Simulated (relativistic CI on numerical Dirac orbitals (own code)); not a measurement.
# Level scheme of Cf29+

Computed by Dirac-Coulomb-Breit CI, KLI orbitals optimised for each configuration, model QED, unscaled Slater integrals (own radial code, finite nucleus).

Configuration list (outside the closed core [Kr] 4d10): 4f14 5s2 5p6 5d, 4f14 5s2 5p6 5f, 4f14 5s2 5p5 5d2, 4f14 5s2 5p6 6s, 4f14 5s2 5p6 5g, 4f14 5s 5p6 5d2, 4f14 5s2 5p5 5d 5f, 4f14 5s2 5p6 6p, 4f14 5s2 5p5 5d 5g, 4f14 5s 5p6 5d 5f, 4f14 5s2 5p6 6d, 4f14 5s2 5p5 5d 6s, 4f14 5s 5p6 5d 5g, 4f14 5s2 5p6 6f, 4f14 5s2 5p6 7s, 4f14 5s2 5p5 5d 6p, 4f14 5s2 5p6 7p, 4f14 5s2 5p6 6g, 4f13 5s2 5p6 5d2, 4f14 5p6 5d3, 4f14 5p5 5d4, 4f14 5p5 5d3 5f, 4f14 5p6 5d 5f2, 4f14 5p6 5f3, 4f14 5p5 5d2 5f2, 4f14 5p6 5f2 6s, 4f14 5p6 5f2 5g, 4f14 5p5 5d 5f3, 4f14 5s 5p6 5f2, 4f14 5s 5p5 5f3. Double excitations out of closed p, d and f shells are left out; levels of such configurations are missing from the list, as are those of other unlisted configurations, and high levels can miss mixing partners. These lack a partner that the ground configuration has and come out too high: 4f14 5s2 5p5 5d 5g, 4f14 5s2 5p5 5d 6s, 4f14 5s2 5p5 5d 6p, 4f13 5s2 5p6 5d2, 4f14 5s2 5p6 6p.

The lowest level is 4f14 5s2 5p6 5d 2D_3/2, with 100 % of that term; Hund's rules for 4f14 5s2 5p6 5d give 2D with J = 3/2, in agreement.

| No. | Configuration | Term | J | E (cm⁻¹) | % | Landé g | jj configuration (%) |
| --- | --- | --- | --- | --- | --- | --- | --- |
| 1 | 4f14 5s2 5p6 5d | 2D | 3/2 | 0 | 100 | 0.797 | 5d3/2 (100) |
| 2 | 4f14 5s2 5p6 5d | 2D | 5/2 | 140716 | 100 | 1.198 | 5d5/2 (100) |
| 3 | 5p5 5d2(3F) | 4D° | 3/2 | 944662 | 42 | 0.983 | 5p3/2^3 5d3/2^2 (98) |
| 4 | 5p5 5d2(3F) | 4D° | 1/2 | 948578 | 85 | 0.128 | 5p3/2^3 5d3/2^2 (91) |
| 5 | 5p5 5d2(3F) | 4F° | 5/2 | 964462 | 36 | 1.021 | 5p3/2^3 5d3/2^2 (96) |
| 6 | 5p5 5d2(3F) | 2G° | 7/2 | 974030 | 33 | 1.025 | 5p3/2^3 5d3/2^2 (99) |
| 7 | 5p5 5d2(1S) | 2P° | 3/2 | 1015368 | 28 | 1.347 | 5p3/2^3 5d3/2^2 (95) |
| 8 | 5p5 5d2(3F) | 4D° | 5/2 | 1069614 | 47 | 1.305 | 5p3/2^3 5d3/2 5d5/2 (99) |
| 9 | 5p5 5d2(3F) | 4G° | 9/2 | 1087293 | 70 | 1.178 | 5p3/2^3 5d3/2 5d5/2 (99) |
| 10 | 5p5 5d2(3P) | 4D° | 7/2 | 1089988 | 40 | 1.273 | 5p3/2^3 5d3/2 5d5/2 (95) |
| 11 | 5p5 5d2(3F) | 4D° | 3/2 | 1101991 | 43 | 1.090 | 5p3/2^3 5d3/2 5d5/2 (94) |
| 12 | 5p5 5d2(3P) | 4P° | 5/2 | 1103955 | 37 | 1.202 | 5p3/2^3 5d3/2 5d5/2 (97) |
| 13 | 5p5 5d2(1G) | 2H° | 11/2 | 1110511 | 64 | 1.153 | 5p3/2^3 5d3/2 5d5/2 (97) |
| 14 | 5p5 5d2(3F) | 2G° | 7/2 | 1116466 | 45 | 1.066 | 5p3/2^3 5d3/2 5d5/2 (99) |
| 15 | 5p5 5d2(3P) | 4P° | 1/2 | 1127257 | 32 | 1.636 | 5p3/2^3 5d3/2 5d5/2 (99) |
| 16 | 5p5 5d2(1G) | 2F° | 7/2 | 1140531 | 34 | 1.157 | 5p3/2^3 5d3/2 5d5/2 (97) |
| 17 | 5p5 5d2(3P) | 4D° | 5/2 | 1144093 | 43 | 1.232 | 5p3/2^3 5d3/2 5d5/2 (98) |
| 18 | 5p5 5d2(3P) | 4S° | 3/2 | 1150612 | 33 | 1.417 | 5p3/2^3 5d3/2 5d5/2 (97) |
| 19 | 5p5 5d2(1G) | 2G° | 9/2 | 1155959 | 61 | 1.115 | 5p3/2^3 5d3/2 5d5/2 (97) |
| 20 | 5p5 5d2(1G) | 2F° | 5/2 | 1197339 | 65 | 0.869 | 5p3/2^3 5d3/2 5d5/2 (71) |
| 21 | 5p5 5d2(3P) | 2D° | 3/2 | 1227307 | 40 | 0.861 | 5p3/2^3 5d3/2 5d5/2 (93) |
| 22 | 5p5 5d2(3F) | 4G° | 11/2 | 1228440 | 64 | 1.206 | 5p3/2^3 5d5/2^2 (97) |
| 23 | 5p5 5d2(1D) | 2D° | 5/2 | 1242581 | 53 | 1.212 | 5p3/2^3 5d5/2^2 (99) |
| 24 | 5p5 5d2(1D) | 2F° | 7/2 | 1247932 | 46 | 1.225 | 5p3/2^3 5d5/2^2 (90) |
| 25 | 5p5 5d2(1G) | 2G° | 9/2 | 1255957 | 46 | 1.187 | 5p3/2^3 5d5/2^2 (97) |
| 26 | 5p5 5d2(1D) | 2P° | 1/2 | 1261312 | 73 | 0.840 | 5p3/2^3 5d3/2 5d5/2 (55) |
| 27 | 5p5 5d2(3P) | 2P° | 1/2 | 1283914 | 56 | 0.974 | 5p3/2^3 5d5/2^2 (62) |
| 28 | 5p5 5d2(3F) | 2F° | 7/2 | 1312381 | 41 | 1.172 | 5p3/2^3 5d5/2^2 (84) |
| 29 | 5p5 5d2(1S) | 2P° | 3/2 | 1330605 | 60 | 1.275 | 5p3/2^3 5d5/2^2 (99) |
| 30 | 5p5 5d2(3P) | 2P° | 3/2 | 1391131 | 49 | 1.323 | 5p3/2^3 5d5/2^2 (91) |
| 31 | 5p5 5d2(3F) | 2D° | 5/2 | 1397473 | 51 | 1.150 | 5p3/2^3 5d5/2^2 (74) |
| 32 | 4f14 5s2 5p6 5f | 2F° | 5/2 | 1437298 | 70 | 0.878 | 5f5/2 (70) |
| 33 | 4f14 5s2 5p6 5f | 2F° | 7/2 | 1449750 | 75 | 1.124 | 5f7/2 (75) |
| 34 | 4f14 5s2 5p6 6s | 2S | 1/2 | 1564472 | 99 | 2.000 | 6s (99) |
| 35 | 5p5 5d2(3F) | 4G° | 5/2 | 1791726 | 46 | 0.755 | 5p1/2 5p3/2^4 5d3/2^2 (96) |
| 36 | 4f14 5s2 5p6 6p | 2P° | 1/2 | 1866010 | 75 | 0.657 | 6p1/2 (75) |
| 37 | 5p5 5d2(3P) | 2P° | 1/2 | 1892628 | 41 | 0.631 | 5p1/2 5p3/2^4 5d3/2^2 (71) |
| 38 | 5p5 5d2(3F) | 4G° | 7/2 | 1906158 | 48 | 1.018 | 5p1/2 5p3/2^4 5d3/2 5d5/2 (99) |
| 39 | 4f14 5s2 5p5 5d2 | 2D° | 5/2 | 1912059 | 28 | 1.064 | 5p1/2 5p3/2^4 5d3/2 5d5/2 (99) |
| 40 | 5p5 5d2(3F) | 2D° | 3/2 | 1912701 | 52 | 0.787 | 5p1/2 5p3/2^4 5d3/2^2 (56) |
| 41 | 5p5 5d2(3P) | 4P° | 1/2 | 1925298 | 46 | 1.777 | 5p1/2 5p3/2^4 5d3/2 5d5/2 (99) |
| 42 | 5p5 5d2(1D) | 2D° | 3/2 | 1926810 | 36 | 1.158 | 5p1/2 5p3/2^4 5d3/2 5d5/2 (58) |
| 43 | 5p5 5d2(1G) | 2H° | 9/2 | 1936451 | 50 | 1.029 | 5p1/2 5p3/2^4 5d3/2 5d5/2 (98) |
| 44 | 5p5 5d2(3F) | 2D° | 5/2 | 2025019 | 45 | 1.148 | 5p1/2 5p3/2^4 5d3/2 5d5/2 (96) |
| 45 | 5p5 5d2(3F) | 2F° | 7/2 | 2029204 | 49 | 1.219 | 5p1/2 5p3/2^4 5d3/2 5d5/2 (74) |

Energies count from the lowest computed level; ° marks odd parity. Percentages are summed over parent terms; the parents shown are those of the largest component, closed shells are left out there. Filled j subshells are mostly left out of the jj labels.

The mean weight of the leading LS term, summed over parents, in these 45 levels is 53 %, and that of the leading jj configuration (from the same eigenvectors) 89 %, so jj coupling describes them better and the LS labels are nominal.

At this charge energies of transitions that change n are usually good to better than 1 %, and those within a shell (Δn = 0) to a few per cent.

LS names give the leading component of a level, which can be under half, so a name can repeat, a term be missing and a line seem to break the LS rules.

Cost: the calculation behind this took 9.8 s of wall time on one thread of Intel Xeon 6975P-C (Granite Rapids). The host was shared with other jobs.
